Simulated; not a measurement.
The numbers below are computed, except where a source is named.
The thallium ion Tl4+, configuration [Xe] 4f14 5d9. Code: a radial shooting solver on a logarithmic mesh with Libxc functionals. Model: Dirac Kohn-Sham, OLYP, spin-unpolarised, spherical densities, finite nucleus; open shells are shared between the two j in proportion to 2j + 1; Fermi nuclear charge, rms radius 5.4759 fm.

Spin-orbit splittings of the eigenvalues, e(l+1/2) - e(l-1/2), with zeta = 2 splitting/(2l+1) and mean radii in bohr:

shell  occ.  splitting (eV)  zeta (eV)  <r> j=l-1/2  <r> j=l+1/2
2p        6            2065       1377      0.05589      0.06468
3p        6           459.2      306.2       0.1674       0.1834
3d       10           98.22      39.29       0.1594       0.1643
4p        6           111.8      74.55       0.3929       0.4272
4d       10           20.90      8.361       0.4329       0.4440
4f       14           4.630      1.323       0.4632       0.4697
5p        6           20.56      13.71       0.9357        1.025
5d        9           2.500     0.9999        1.270        1.308
6p        0           2.859      1.906        2.395        2.590

The calculation behind this took 0.15 s on one thread (processor not recorded).
